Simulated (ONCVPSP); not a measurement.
# berkelium, ONCV: configuration errors across variants

berkelium (Bk), optimised norm-conserving Vanderbilt (ONCV), made with ONCVPSP 4.0.1 (PBEsol, scalar-relativistic). Core [Xe] 4f14 5d10, reference 5f9 6s2 6p6 6d0.5 7s1.5. Waves: 6s+7s: rc 2.25 bohr, ncon 4, nbas 7, qcut 4.7 1/bohr, 2 projectors; 6p: rc 2.35 bohr, ncon 4, nbas 7, qcut 7.1 1/bohr, 2 projectors, debl 1.1 Ha; 6d: rc 4.00 bohr, ncon 4, nbas 9, qcut 4.4 1/bohr, 1 projector; 5f: rc 1.05 bohr, ncon 4, nbas 7, qcut 11.3 1/bohr, local. Local part: the f channel. Core correction: Teter function fitted to the true core (icmod 2), fcfact 0.5.

All-electron excitation energies from the reference (eV): (1) 5f9 6s2 6p6 6d0 7s2 -1.526; (2) 5f9 6s2 6p6 6d0 7s1 5.023; (3) 5f9 6s2 6p6 6d0 7s1.5 1.089.

1 further variants failed, have other tests or another functional or relativity, and are left out.

A true bound ghost makes a file unfit for plane-wave use even where its test errors are small: the radial tests pick states by their node count and pass the ghost by.

Errors AE − PS in meV (a dash: test not solved or not reliable):

| change | (1) | (2) | (3) | bound ghosts | GHOST(+) flags above zero |
| --- | --- | --- | --- | --- | --- |
| base | +1.1 | -3.1 | -0.7 | s, p, d | none |
| core correction Teter function fitted to the true core (icmod 2), fcfact 0.44 | +1.1 | -3.1 | -0.7 | s, p, d | none |
| p: qcut 5.2 | +1.0 | -3.3 | -0.7 | s, p, d | none |
| p: qcut 5.5 | +1.0 | -3.3 | -0.7 | s, p, d | none |

Task: Give the same row for: core correction Teter function, fcfact 6, rcfact 1.1.

Result: +1.1, -3.1, -0.6; bound ghosts: s, p, d; GHOST(+) flags above zero: none.

Cost: 5 timed runs behind this took 4.7 to 5.1 s of wall time each (median 4.9 s), on one thread (processor not recorded).
